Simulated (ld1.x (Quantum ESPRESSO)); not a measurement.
## Cr: excitation energies, all-electron against ultrasoft

| Quantity | Value |
| --- | --- |
| Element | Cr (Z = 24) |
| Generator | ld1.x (Quantum ESPRESSO) 7.5 |
| Type | ultrasoft |
| Functional | PBE |
| Relativity | scalar-relativistic |
| Frozen core | [Ar] |
| Valence charge | 6 |
| Reference configuration | 3d5.5 4s0.5 4p0 |
| Partial waves | 4s (bound): rcut 2.85, rcutus 3.05 bohr; 4s channel at 0.45 Ry: rcut 2.85, rcutus 3.05 bohr; 4p (bound, empty): rcut 2.35, rcutus 2.90 bohr; 4p channel at 4.35 Ry: rcut 2.35, rcutus 2.90 bohr; 3d (bound): rcut 1.40, rcutus 1.70 bohr; 3d channel at 1.5 Ry: rcut 1.40, rcutus 1.70 bohr; 4f channel at 0.35 Ry: rcut 3.30, rcutus 3.50 bohr; 4f channel at 2.6 Ry: rcut 3.30, rcutus 3.50 bohr |
| Local potential | all-electron potential smoothed inside 1.55 bohr (lloc = -2) |
| Core correction | Bessel-smoothed model core inside 1.60 bohr |
| Augmentation charge | built from norm-conserving waves at rcut, not smoothed further |

Energies are relative to the spin-unpolarised reference configuration 3d5.5 4s0.5 4p0; without spin polarisation the order of configurations can differ from experiment.

Its overlap operator is not positive definite in a basis up to 400 Ry (lowest eigenvalue p -0.27, f -0.15), so the file is unfit for use: the generalised eigenproblem breaks down once the basis is large enough, and its test numbers describe a broken file.

```csv
valence configuration,charge,ΔE all-electron (eV),error AE − PS (meV)
3d5 4s1 4p0,0,-0.726,-30
3d5 4s0 4p0,+1,6.175,-12
3d4 4s0 4p0,+2,22.227,-438
3d5 4s0.5 4p0,+0.5,1.981,-15
3d5 4s0 4p1,0,2.395,-23
3d3 4s0 4p0,+3,52.976,-1952
3d2 4s0 4p0,+4,101.336,-4453
```

Levels in the configuration 3d4 4s0 4p0:

```csv
level,all-electron (eV),pseudo (eV)
3d,-22.856,-23.761
```

These tests converged, but a pseudo level misses the all-electron one widely, so the file describes the atom poorly there or has found another state: 3d2 4s0 4p0: empty 4s by 11.7 eV (a node warning on the way).

A Bessel basis up to 400 Ry misses an occupied level by 0.06 Ry, so cutoffs and ghosts were not judged.

The run behind this took 1.4 s of wall time on one thread (processor not recorded).
